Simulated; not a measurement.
Reactions of ClFH$_{4}$O$_{2}$Si$_{2}$ (`O[SiH](F)O[SiH2]Cl`).

Gas-phase electronic energies from the program, PBE0-D4/def2-TZVP geometries. CCSD(T)/CBS adds triple-zeta CCSD(T) − MP2 to the extrapolated MP2 energy (def2 sets, frozen cores). This one scheme is used for every species. Double bonds are as drawn, so ΔE can hold a change between cis and trans. Functionals use def2-TZVPP. def2 core potentials past Kr. For Sn outer-core shells are correlated without core-valence functions, which leaves a few kJ/mol of doubt a bond. Each species was taken in one conformer, which may not be the lowest.

```json
{"reaction": "`O[SiH](F)O[SiH2]Cl` + `O[SiH2]/C=C/[SiH3]` → `F[SiH2]O[SiH2]Cl` + `O[SiH](O)/C=C/[SiH3]`", "CCSD(T)/CBS(def2) (kcal/mol)": "3.0"}
{"reaction": "`O[SiH](F)O[SiH2]Cl` + `N[SiH3]` → `[SiH3]N[SiH2]Cl` + `O[SiH](O)F`", "CCSD(T)/CBS(def2) (kcal/mol)": "11.3"}
{"reaction": "`O[SiH](F)O[SiH2]Cl` + `C[SiH2][SnH3]` → `C[SiH2][SiH](O)F` + `Cl[SiH2][O][SnH3]`", "CCSD(T)/CBS(def2) (kcal/mol)": "?"}
{"reaction": "`O[SiH](F)O[SiH2]Cl` + `C[SiH2]S[SiH2]F` → `C[SiH2]S[SiH2]Cl` + `O[SiH](F)O[SiH2]F`", "CCSD(T)/CBS(def2) (kcal/mol)": "0.3"}
{"reaction": "`O[SiH](F)O[SiH2]Cl` + `CO[SiH](F)S` → `CO[SiH](F)S[SiH2]Cl` + `O[SiH](O)F`", "CCSD(T)/CBS(def2) (kcal/mol)": "?"}
{"reaction": "`O[SiH](F)O[SiH2]Cl` + `C=N` → `C=N[SiH2]Cl` + `O[SiH](O)F`", "CCSD(T)/CBS(def2) (kcal/mol)": "17.0"}
{"reaction": "`O[SiH](F)O[SiH2]Cl` + `NC[SiH3]` → `[SiH3]CN[SiH2]Cl` + `O[SiH](O)F`", "CCSD(T)/CBS(def2) (kcal/mol)": "12.9"}
```

(1) Fill in the missing values. (Best estimate.)

Largest T1 diagnostic: 0.012, for `Cl[SiH2][O][SnH3]`.

## Answers

(1) The program gave: `O[SiH](F)O[SiH2]Cl` + `C[SiH2][SnH3]` → `C[SiH2][SiH](O)F` + `Cl[SiH2][O][SnH3]`: +32.5 kcal/mol; `O[SiH](F)O[SiH2]Cl` + `CO[SiH](F)S` → `CO[SiH](F)S[SiH2]Cl` + `O[SiH](O)F`: +12.2 kcal/mol.

Wall times of runs on species here (5 to 14 atoms): PBE0-D4/def2-TZVPP single point (19 runs), 0.6 to 29 s each on 2 to 4 threads, plus one NVIDIA H100 GPU for 2 of the runs; PBE0-D4/def2-TZVP vibrational analysis (14 runs), 11 s to 4.6 min each on 2 to 4 threads. They ran on various AMD EPYC, Arm Neoverse and Intel Xeon processors (where recorded). Some hosts and some GPUs were shared, and the program was a development build.
